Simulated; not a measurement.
lithium atom (Li), doublet.

Input for the program:
Input:
```yaml
crystal:
  periodic: [false, false, false]
  atoms:
    - {symbol: Li, position_ang: [0.00000000, 0.00000000, 0.00000000]}
basis:
  gaussian:
    orbitals: 6-31G__.json
hamiltonian:
  xc: cam_b3lyp
magnetization: {spin_polarized: true, initial_magnetization: 1}
```
The basis file holds 6-31G** in the JSON format of the Basis Set Exchange.

**Question.** What does this run give for the number of basis functions, total energy, <S^2>?

**Answer.** 
| Item | Value |
|---|---|
| number of basis functions | 15 |
| total energy | -203.2523 eV |
| <S^2> | 0.750 |
